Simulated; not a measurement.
Species: Rn82+. Configuration: [He] 2s2 (the NIST ground configuration).

Calculated with a radial shooting solver on a logarithmic mesh with Libxc functionals: non-relativistic Kohn-Sham, PBE, spin-polarised, spherical densities, point nucleus; relativity is left out, which matters for an element this heavy.

Energy parts (eV):
part                      energy
total                 -247901.03
kinetic                247897.97
electron-nucleus      -499445.25
Hartree                  5533.35
exchange-correlation    -1887.10

Orbitals (lengths in bohr, moments of r in powers of bohr; <r^-3> diverges for s and p1/2; r(90%) holds 90 % of the orbital's charge):
orbital  occ.  eigenvalue (eV)  r(90%)  <r^-3>
1s          2        -97682.97  0.0311       -
2s          2        -23760.83   0.108       -

The highest occupied level is 2s at -23761 eV. For comparison, the ionisation energy in NIST's Atomic Spectra Database is 27490 eV (theoretical). In exact Kohn-Sham theory the highest level is minus the ionisation energy, but local and semilocal functionals leave it too shallow, through self-interaction and a potential that decays too fast; potentials with the right tail come closer. The electron density at the nucleus is 4.501e+05 e/bohr^3. The density falls to 0.001 e/bohr^3 at r = 0.27 bohr. Virial ratio -V/T = 2.00001.

The run behind this took 0.05 s (wall time) on one thread (processor not recorded).
